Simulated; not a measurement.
Isolated molecules relaxed with PBE0-D4/def2-TZVP; ΔE leaves out vibrations. CBS: MP2 limit from def2 TZ/QZ plus the TZ coupled-cluster correction, frozen cores. This one scheme is used for every species. Functionals use def2-TZVPP. Scalar relativity is left out up to krypton. Each species was taken in one conformer, which may not be the lowest.

Consider the ligand exchange at a Zn–O bond: `C[O][Zn][OH]` + `O[SiH3]` → `[OH][Zn][O][SiH3]` + CH₃OH.

`C[O][Zn][OH]`:

```xyz
8

C    -0.643    0.728    1.210
O    -0.347   -0.534    0.680
Zn    0.357   -0.843   -0.907
O     0.942   -1.293   -2.511
H    -1.084    0.592    2.203
H    -1.368    1.287    0.603
H     0.248    1.359    1.331
H     1.896   -1.297   -2.608
```

`O[SiH3]`:

Cartesian coordinates in Å:
```
O -0.126 -1.249 0.260
Si -0.125 0.353 -0.126
H 0.681 -1.624 0.614
H 0.160 1.205 1.061
H -1.482 0.647 -0.642
H 0.891 0.667 -1.168
```

`[OH][Zn][O][SiH3]`:

```xyz
8

O    -0.812   -2.838   -1.376
Zn   -0.616   -1.323   -0.497
O    -0.499    0.104    0.517
Si    0.437    1.390    0.840
H    -0.724   -2.770   -2.328
H    -0.141    2.143    1.984
H     1.829    0.984    1.194
H     0.525    2.309   -0.333
```

CH₃OH:

Cartesian coordinates in Å:
```
C -0.022 -0.348 -0.073
O -0.493 0.947 0.221
H -0.896 -0.991 -0.172
H 0.611 -0.754 0.726
H 0.537 -0.386 -1.017
H 0.262 1.532 0.314
```

```csv
species,B2PLYP energy (Eh)
`C[O][Zn][OH]`,-1970.04687
`O[SiH3]`,-367.02731
`[OH][Zn][O][SiH3]`,-2221.40316
CH₃OH,-115.68264
```

Q: Work out ΔE.

A: ΔE = (-2221.40316) + (-115.68264) − (-1970.04687) − (-367.02731) = -0.01162 Eh = -30.5 kJ/mol. CCSD(T)/CBS gives -33.4 kJ/mol.

Largest T1 diagnostic among the species: 0.017.

From BLYP to BHLYP (50 % exact exchange), in def2-TZVPP and without D4, ΔE moves by −10.7 kJ/mol. At CCSD(T), def2-SVP lies −7.0 kJ/mol from the extrapolated value and def2-TZVPP −0.5 kJ/mol. In def2-TZVPP, CCSD(T) changes the Hartree–Fock value by +7.2 kJ/mol (the triples alone add +1.4 kJ/mol) and MP2 by +7.7 kJ/mol.

Wall-clock times of runs on species here (6 to 8 atoms): CCSD(T)/def2-SVP single point (2 runs), 0.4 to 0.55 s each on 2 threads; PBE0-D4/def2-TZVPP single point (4 runs), 1 to 2.2 s each on 2 to 4 threads; CCSD(T)/def2-TZVPP single point (2 runs), 5.5 to 6.5 s each on 2 threads; PBE0-D4/def2-TZVP relaxation (4 runs), 6 to 67 s each on 2 to 4 threads; PBE0-D4/def2-TZVP vibrational analysis (4 runs), 22 to 81 s each on 2 to 4 threads. They ran on Arm Neoverse V1 or Arm Neoverse V2 (where recorded). Some hosts were shared with other jobs. The program was a development build.
